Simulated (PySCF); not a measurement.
**How exact exchange moves a shielding**

Molecule: `[GeH3][CH]1C=C1`, C₃H₆Ge.

Atoms are numbered as in `[GeH3:1][CH:2]1[CH:3]=[CH:4]1`. Hydrogens are named by the atom that carries them.

GIAO shieldings (ppm, equivalent atoms averaged) in PySCF 2.14 on the PBE0-D3(BJ)/def2-SVP geometry, basis pcSseg-2, gas phase, non-relativistic:

| functional | exact exchange (%) | σ(Ge1) | σ(C2) |
| --- | --- | --- | --- |
| BLYP | 0 | 1457.9 | 165.1 |
| BP86 | 0 | 1476.2 | 169.3 |
| PBE | 0 | 1486.7 | 170.0 |
| B3LYP | 20 | 1499.1 | 172.3 |
| mPW1PW91 | 25 | 1529.3 | 177.3 |
| BHandHLYP | 50 | 1559.6 | 181.6 |
| HF | 100 | 1657.3 | 195.3 |

Q: Fit each shielding as a line in the percentage of exact exchange.

A: σ(Ge1) = 1472.8 + 1.83 x (rms 9.8 ppm); σ(C2) = 168.3 + 0.27 x (rms 1.7 ppm). The functionals also differ in their semilocal parts, which the line can't hold; Hartree–Fock has no correlation at all.

Q: What does the line predict for PBE0 (25 %), and what does the run give?

A: σ(Ge1): 1518.5 predicted, 1536.4 computed; σ(C2): 175.1 predicted, 178.2 computed ppm.

Run times: 8 timed runs behind this (inputs of 10 atoms) took 21 to 42 s of wall time each (median 31 s), on one thread of Arm Neoverse V1 or Arm Neoverse V2. The hosts were shared, so the times are rough.
